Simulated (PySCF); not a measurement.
Problem. Give a PBE0-D3(BJ)/def2-SVP geometry of `C[O+](C)[AlH2-][I]`.

Solution. 
```xyz
13
C2H8AlIO angstrom
C     -1.0683   -0.9016   -0.4824
O     -0.2275   -0.0732    0.3174
C     -0.6113    1.2999    0.3379
Al     1.6873   -0.5183    0.4459
I      2.4060    0.2057   -1.8873
H     -2.1040   -0.8180   -0.1219
H     -0.9997   -0.6018   -1.5398
H     -0.7115   -1.9322   -0.3643
H     -0.5176    1.7346   -0.6700
H      0.0670    1.8141    1.0292
H     -1.6473    1.3788    0.6991
H      1.5960   -2.0948    0.6333
H      2.1354    0.4816    1.5983
```

Orientation and origin are arbitrary. Atoms count from 1 in this order. Of the pairs four or more bonds apart, H6···H11 is among the closest relative to their van der Waals radii: 2.39 Å, 100 % of the sum of Bondi's values. O2 (oxygen bonded to Al and 2 C) has angles 118.6°, 118.6° and 114.1°, sum 351.3°, 0.27 Å off the plane of its three neighbours. Al4 (aluminium bonded to I, O and 2 H) is distorted tetrahedral (angles from 98.6° to 123.7°).

Bonds between heavy atoms (Å): C1–O2 1.426, O2–C3 1.426, O2–Al4 1.970, Al4–I5 2.546.

Level of theory: PySCF 2.14.0, PBE0-D3(BJ)/def2-SVP geometry optimisation, gas phase, def2 core potentials past Kr.

Point group: Cs (every atom within 0.08 Å of its image). No PBE0-D3(BJ)/def2-SVP frequencies stand behind this structure, so it isn't proved a minimum. The numbers are those of one conformer (C1–O2–Al4–I5 73°).

On one thread of an Arm Neoverse V1, on a shared host, this took 1.9 min and 0.55 GiB of memory at its peak. This is the geometry optimisation.
